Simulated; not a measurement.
Values are calculated unless marked as measured or tabulated.
All-electron atom: Ds in [Rn] 5f14 6d9 7s0.75 7p0.25 (fractional occupations, a model configuration). Code: a radial shooting solver on a logarithmic mesh with Libxc functionals. Model: Dirac Kohn-Sham, B86b exchange with PBE correlation, spin-unpolarised, spherical densities, finite nucleus; open shells are shared between the two j in proportion to 2j + 1; Fermi nuclear charge, rms radius 6.05 fm (estimated from 0.836 A^(1/3) + 0.57 fm).

Unscreened Slater integrals over Kohn-Sham orbitals (hartree). Large and small components are both included.

\begin{tabular}{lr}
integral & value \\ \hline
F0(7p3/2,7p3/2) & 0.16492 \\
F2(7p3/2,7p3/2) & 0.082534 \\
F0(7p3/2,7p1/2) & 0.19508 \\
G2(7p3/2,7p1/2) & 0.081105 \\
F0(7p3/2,6d5/2) & 0.21498 \\
F2(7p3/2,6d5/2) & 0.058732 \\
G1(7p3/2,6d5/2) & 0.031843 \\
G3(7p3/2,6d5/2) & 0.022549 \\
F0(7p3/2,6d3/2) & 0.21677 \\
F2(7p3/2,6d3/2) & 0.052935 \\
G1(7p3/2,6d3/2) & 0.022386 \\
G3(7p3/2,6d3/2) & 0.016960 \\
F0(7p1/2,7p1/2) & 0.25257 \\
F0(7p1/2,6d5/2) & 0.30636 \\
G3(7p1/2,6d5/2) & 0.069734 \\
F0(7p1/2,6d3/2) & 0.31185 \\
G1(7p1/2,6d3/2) & 0.086382 \\
F0(6d5/2,6d5/2) & 0.45232 \\
F2(6d5/2,6d5/2) & 0.23284 \\
F4(6d5/2,6d5/2) & 0.15312 \\
F0(6d5/2,6d3/2) & 0.47295 \\
F2(6d5/2,6d3/2) & 0.24364 \\
G2(6d5/2,6d3/2) & 0.24219 \\
G4(6d5/2,6d3/2) & 0.15990 \\
F0(6d3/2,6d3/2) & 0.49664 \\
F2(6d3/2,6d3/2) & 0.25857 \\
\end{tabular}

Cost: the run behind this took 0.31 s on one thread (processor not recorded).
